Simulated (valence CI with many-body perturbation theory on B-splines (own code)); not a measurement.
Values are calculated unless marked as measured or tabulated.
## From CI to CI+MBPT in Rg⁷⁰⁺

Level of theory: relativistic CI+MBPT: five valence electrons over a frozen Dirac-Fock core [Kr], a basis of 7 s, 7 p, 8 d, 6 f, 4 g, 1 h functions for each j, with the one-electron correlation potential Σ1 (screened to all orders), the two-electron term Σ2, the three-electron term Σ3, Breit, model QED; selected single and double excitations, second order for the rest (own B-spline code, finite nucleus).

The last digits are not significant, and no measured levels were compared; by estimate large intervals hold to a few tenths of a per cent, small ones and those within an open d or f shell to about a per cent. The list stops below the first excitations out of the core. Only levels of the ground parity were solved; by the run's estimate the other parity begins above the list, which can be wrong where configurations are misplaced. The start configuration was taken from a lighter ion of the sequence.

Each rung adds one term. CI alone is the Dirac-Coulomb CI over the frozen core; QED comes last and gives the full result, which names the levels. Energies are above (4d3/2^4 4d5/2) J=5/2 on the same rung, in cm⁻¹.

Levels are named by their leading jj configuration (3d3/2^4 stands for four electrons in 3d with j = 3/2), which in mixed levels can hold well under half, so a name can repeat and another be missing. Letters in brackets count levels of one name in rising energy.

| Level | CI alone | Σ1 | Σ2 | Σ3 | Breit | QED | Full |
| --- | --- | --- | --- | --- | --- | --- | --- |
| (4d3/2^3 4d5/2^2) J=5/2 [a] | 1140230 | +2494 | +4457 | +878 | -17006 | +2452 | 1133500 |
| (4d3/2^3 4d5/2^2) J=7/2 [a] | 1206740 | +2501 | +2176 | -61 | -19415 | +2448 | 1194390 |
| (4d3/2^3 4d5/2^2) J=11/2 | 1225270 | +2515 | +128 | -180 | -24601 | +2449 | 1205580 |
| (4d3/2^3 4d5/2^2) J=3/2 [a] | 1213820 | +2498 | +3884 | -440 | -16351 | +2448 | 1205860 |
| (4d3/2^3 4d5/2^2) J=9/2 | 1253000 | +2517 | +251 | -429 | -21620 | +2452 | 1236170 |
| (4d3/2^3 4d5/2^2) J=5/2 [b] | 1272930 | +2514 | +1449 | -753 | -19228 | +2453 | 1259360 |
| (4d3/2^3 4d5/2^2) J=7/2 [b] | 1296210 | +2520 | +102 | -1406 | -19710 | +2450 | 1280170 |
| (4d3/2^3 4d5/2^2) J=1/2 | 1301230 | +2528 | +1670 | -1200 | -17020 | +2465 | 1289680 |
| (4d3/2^3 4d5/2^2) J=3/2 [b] | 1400420 | +2525 | +2983 | -2402 | -15764 | +2462 | 1390230 |

The middle columns are the shifts that each term adds.

(1) How does the ionisation energy move along the ladder, and which term matters most?

Answers

(1) CI alone 5189.1, + Σ1 5192.1, + Σ2 5196.3, + Σ3 5196.2, + Breit 5192.6, + QED 5192.6 eV. The largest step is Σ2, 4.3 eV.

Timing: the calculation behind this needed 1.8 min of wall time on one thread of Arm Neoverse V2. The host was shared, so the time is rough.
